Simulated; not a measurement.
Program: an electronic-structure code.

The input (input.yaml):

```yaml
crystal:
  periodic: [false, false, false]
  atoms:
    - { symbol: W, position_ang: [0.000917, -0.111779, -0.130826] }
    - { symbol: H, position_ang: [0.04866, -0.86416, 1.38085] }
    - { symbol: O, position_ang: [1.828172, 0.012043, 0.033016] }
    - { symbol: H, position_ang: [2.452289, 0.52509, 0.537437] }
    - { symbol: O, position_ang: [0.074177, 1.67858, 0.637753] }
    - { symbol: H, position_ang: [-0.752046, 2.07839, 0.876003] }
    - { symbol: O, position_ang: [-1.839305, 0.274689, 0.164132] }
    - { symbol: H, position_ang: [-2.509419, -0.349497, -0.078888] }
    - { symbol: O, position_ang: [-0.359201, -1.994024, -0.436453] }
    - { symbol: H, position_ang: [-0.418375, -2.605987, 0.278613] }
    - { symbol: O, position_ang: [-0.027941, -0.196541, -2.003241] }
    - { symbol: H, position_ang: [-0.079918, -0.971333, -2.547078] }
    - { symbol: F, position_ang: [2.452181, 2.240606, 1.513417] }
    - { symbol: H, position_ang: [1.562912, 2.246223, 1.271365] }
basis:
  gaussian: { orbitals: def2-SVP }
hamiltonian:
  xc: hf
neb:
  order_check: false
  images: 5
  f_tol: 0.05
  max_iterations: 8
  final_atoms:
    - { symbol: H, position_ang: [0.1564781, 0.21239807, 3.78213054] }
    - { symbol: F, position_ang: [0.52663327, 0.73711378, 1.25190534] }
    - { symbol: H, position_ang: [-0.91636088, -0.20461158, -2.79676084] }
    - { symbol: O, position_ang: [-0.06220474, -0.11533246, -2.39974001] }
    - { symbol: H, position_ang: [0.60798524, -1.68519256, 0.98472196] }
    - { symbol: O, position_ang: [0.40452175, -1.46491486, 0.0871092] }
    - { symbol: H, position_ang: [-2.07607361, -0.63580006, -0.00680567] }
    - { symbol: O, position_ang: [-1.60540203, 0.1176709, -0.32841202] }
    - { symbol: H, position_ang: [0.1514918, 2.79974003, -0.07827961] }
    - { symbol: O, position_ang: [0.13726796, 2.13555334, -0.75311006] }
    - { symbol: H, position_ang: [2.74061859, -0.4056047, -1.13321687] }
    - { symbol: O, position_ang: [2.08196787, 0.2519875, -0.97246366] }
    - { symbol: H, position_ang: [0.02643011, -0.07476626, 4.46028075] }
    - { symbol: W, position_ang: [0.25974957, 0.29405887, -0.60125904] }
  initial_path: idpp
```

Run as:

```bash
$ dft run input.yaml --threads 4 --pin off --max-ram 5120MiB --backend cpu --events-out ev --progress --plain --runs-dir out
```

What does the program answer?

The program refused the input.

```
Error: 14 input errors — fix all and re-run
  1. invalid value for `neb.final_atoms`: atom 0 is H but atom 0 of crystal.atoms is W — the final endpoint must list the same atoms in the same order
  2. invalid value for `neb.final_atoms`: atom 1 is F but atom 1 of crystal.atoms is H — the final endpoint must list the same atoms in the same order
  3. invalid value for `neb.final_atoms`: atom 2 is H but atom 2 of crystal.atoms is O — the final endpoint must list the same atoms in the same order
  4. invalid value for `neb.final_atoms`: atom 3 is O but atom 3 of crystal.atoms is H — the final endpoint must list the same atoms in the same order
  5. invalid value for `neb.final_atoms`: atom 4 is H but atom 4 of crystal.atoms is O — the final endpoint must list the same atoms in the same order
  6. invalid value for `neb.final_atoms`: atom 5 is O but atom 5 of crystal.atoms is H — the final endpoint must list the same atoms in the same order
  7. invalid value for `neb.final_atoms`: atom 6 is H but atom 6 of crystal.atoms is O — the final endpoint must list the same atoms in the same order
[...]
 12. invalid value for `neb.final_atoms`: atom 11 is O but atom 11 of crystal.atoms is H — the final endpoint must list the same atoms in the same order
 13. invalid value for `neb.final_atoms`: atom 12 is H but atom 12 of crystal.atoms is F — the final endpoint must list the same atoms in the same order
 14. invalid value for `neb.final_atoms`: atom 13 is W but atom 13 of crystal.atoms is H — the final endpoint must list the same atoms in the same order
```

Timing: the run behind this (14 atoms in its input) lasted 0.03 s of wall time on 4 threads of Arm Neoverse V1. The host was shared, so the time is rough. The program was a development build.
